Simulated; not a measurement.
Series PtX2(AsH3)2: PBE0-D4/def2-SVP single points on relaxed structures, gas phase. Core potentials for Pt, no spin–orbit coupling. Binding counts from free atoms in the multiplicity of their measured ground term, without zero-point energy. Singlets are spin-restricted. Names give formal oxidation states. The structures are stationary points that may keep the symmetry of their start.

(1) Estimate the order by binding per atom (eV), lowest first.
A. trans-PtH2(AsH3)2 (As2PtH8) (singlet)
B. trans-Pt(CN)2(AsH3)2 (C2H6As2N2Pt) (singlet)

(1) A (2.51), B (3.61).

In full:

| species | atoms | state | geometry | HOMO (eV) | LUMO (eV) | gap (eV) | binding per atom (eV) | point group (within 0.1 Å) |
| --- | --- | --- | --- | --- | --- | --- | --- | --- |
| trans-PtH2(AsH3)2 (As2PtH8) | 11 | singlet | r2SCAN-D4/def2-SVP | -6.25 | -0.66 | 5.59 | 2.51 | – |
| cis-PtH2(AsH3)2 (As2PtH8) | 11 | singlet | PBE0-D4/def2-SVP | -6.32 | -0.63 | 5.69 | 2.55 | – |
| trans-Pt(CN)2(AsH3)2 (C2H6As2N2Pt) | 13 | singlet | r2SCAN-D4/def2-SVP | -7.57 | -1.67 | 5.90 | 3.61 | C2 |

The gap (eV) runs from 5.59 (trans-PtH2(AsH3)2) to 5.90 (trans-Pt(CN)2(AsH3)2).

Timing: 9 of the runs behind this (inputs of 11 to 13 atoms) needed 2.6 to 20 s of wall time each (median 5 s), on 4 threads of Arm Neoverse V1. The hosts were shared, so the times are rough. The program was a development build.
